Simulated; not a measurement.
**Si29H36, surface: computed trends**

11 gas-phase species were relaxed and their properties computed with B3LYP-D3(BJ)/def2-SVP // PBE-D3(BJ)/def2-SVP. The level after // gave the geometry. B3LYP has the VWN-RPA correlation part, as in Gaussian.

Orbital energies are measured against the vacuum level. The ionisation energy is E(N − 1) − E(N) at the parent's geometry.

A: Si29H36 nanodot (65 atoms, charge 0, multiplicity 1)
B: Si29H34O (one Si=O double bond) (64 atoms, charge 0, multiplicity 1)
C: Si29H34S (one Si=S double bond) (64 atoms, charge 0, multiplicity 1)
D: Si29H35 (one dangling bond) (64 atoms, charge 0, multiplicity 2)
E: Si29H35-F (65 atoms, charge 0, multiplicity 1)
F: Si29H35-Cl (65 atoms, charge 0, multiplicity 1)
G: Si29H35-OH (66 atoms, charge 0, multiplicity 1)
H: Si29H35-CH3 (68 atoms, charge 0, multiplicity 1)
I: Si29H35-NH2 (67 atoms, charge 0, multiplicity 1)
J: Si29H35-SH (66 atoms, charge 0, multiplicity 1)
K: Si29H35-vinyl (69 atoms, charge 0, multiplicity 1)

| species | HOMO (eV) | LUMO (eV) | HOMO–LUMO gap (eV) | vertical ionisation energy (Delta-SCF) (eV) | dipole moment (D) |
|---|---|---|---|---|---|
| A | -6.98 | -1.78 | 5.19 | 7.97 | 0.00 |
| B | -6.34 | -2.34 | 4.01 | 7.50 | 5.26 |
| C | -5.84 | -2.60 | 3.24 | 7.15 | 4.58 |
| D | – | – | – | – | 0.05 |
| E | -7.00 | -1.94 | 5.06 | 8.01 | 1.48 |
| F | -6.98 | -1.89 | 5.08 | 7.99 | 1.45 |
| G | -6.83 | -1.83 | 5.00 | 7.87 | – |
| H | -6.91 | -1.74 | 5.17 | 7.91 | 0.96 |
| I | -6.53 | -1.74 | 4.80 | 7.69 | – |
| J | -6.62 | -1.82 | 4.80 | 7.77 | – |
| K | -6.84 | -1.75 | 5.09 | 7.85 | – |

The HOMO runs from -7.00 eV (E) to -5.84 eV (C), a spread of 1.16 eV. The LUMO runs from -2.60 eV (C) to -1.74 eV (I), a spread of 0.86 eV. The HOMO–LUMO gap runs from 3.24 eV (C) to 5.19 eV (A), a spread of 1.95 eV. The vertical ionisation energy (Delta-SCF) runs from 7.15 eV (C) to 8.01 eV (E), a spread of 0.86 eV. The dipole moment runs from 0.00 D (A) to 5.26 D (B), a spread of 5.26 D. The vertical ionisation energy (Delta-SCF) plus ε(HOMO) averages 1.08 eV, a measure of how far orbital energies of this functional are from removal energies.

PBE-D3(BJ)/def2-SVP minus the first level at the same geometries, species by species (eV):

```csv
species,HOMO–LUMO gap,vertical ionisation energy (Delta-SCF)
A,-1.41,-0.42
B,-1.51,-0.26
C,-1.32,-0.17
D,–,–
E,-1.43,-0.43
F,-1.42,-0.42
G,-1.45,-0.42
H,-1.41,-0.42
I,-1.53,-0.40
J,-1.45,-0.39
K,-1.39,-0.40
```

The mean shift of the HOMO–LUMO gap is -1.43 eV. The mean shift of the vertical ionisation energy (Delta-SCF) is -0.37 eV. Orbital gaps move far more with the share of exact exchange than differences of total energies do.

Limits: lone species in the gas phase, one start for each with no search for lower structures at the DFT level, no frequency check at the DFT level, no zero-point, thermal or spin–orbit terms unless named.

Codes: unnamed code.
